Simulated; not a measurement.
Pulling on the Sn1–H2 bond in H4Sn (SMILES [SnH4]) (multiplicity 1 held, fragments rigid). Energies count from the point at 1.709 Å.
Geometry at that point (charge 0, multiplicity 1):
```xyz
5

Sn     0.000     0.000     0.000
H      1.302     0.700    -0.857
H      0.602    -0.859     1.348
H     -1.057     1.231     0.535
H     -0.847    -1.072    -1.026
```

Restricted levels (R-, RO-) in cc, def2 and unpolarised 6-31G sets keep to the state of the molecule at rest. Active spaces are followed from a long bond inwards. Curves can end on different states.

Correlated levels freeze the cores. Filled d and f shells under p-block atoms count as core.

The values were computed with an electronic-structure code.  In def2 rows elements past Kr take small-core potentials, without spin–orbit coupling.

R-PBE/def2-TZVPP gives 4.486 eV for the energy at R = 5.467 Å.

Question: Where do these levels fall relative to PBE: R-r2SCAN/def2-TZVPP, R-wB97X-V/def2-TZVPP, R-MP2/def2-TZVPP, R-CCSD(T)/def2-TZVPP, SC-NEVPT2 on CASSCF(2,2)/def2-TZVPP, FIC-MRCISD+Q on CASSCF(2,2)/def2-TZVPP.

Answer: R-r2SCAN/def2-TZVPP 0.382; R-wB97X-V/def2-TZVPP 1.880; R-MP2/def2-TZVPP 0.187; R-CCSD(T)/def2-TZVPP -1.475; SC-NEVPT2 on CASSCF(2,2)/def2-TZVPP -1.193; FIC-MRCISD+Q on CASSCF(2,2)/def2-TZVPP -1.060 eV. 3 of 6 lie above PBE; the widest gap is to R-wB97X-V/def2-TZVPP. At this stretch restricted CCSD(T) falls below both multireference levels, which is a failure of the method on a closed-shell reference and not the bond's true energy.

Doubts at one or more of the structures used: a restricted determinant that unrestricted orbitals would lower (R-PBE/def2-TZVPP, R-r2SCAN/def2-TZVPP, R-wB97X-V/def2-TZVPP, R-MP2/def2-TZVPP, R-CCSD(T)/def2-TZVPP); other coupled-cluster roots lie near (R-CCSD(T)/def2-TZVPP); T1 above 0.05 (R-CCSD(T)/def2-TZVPP).
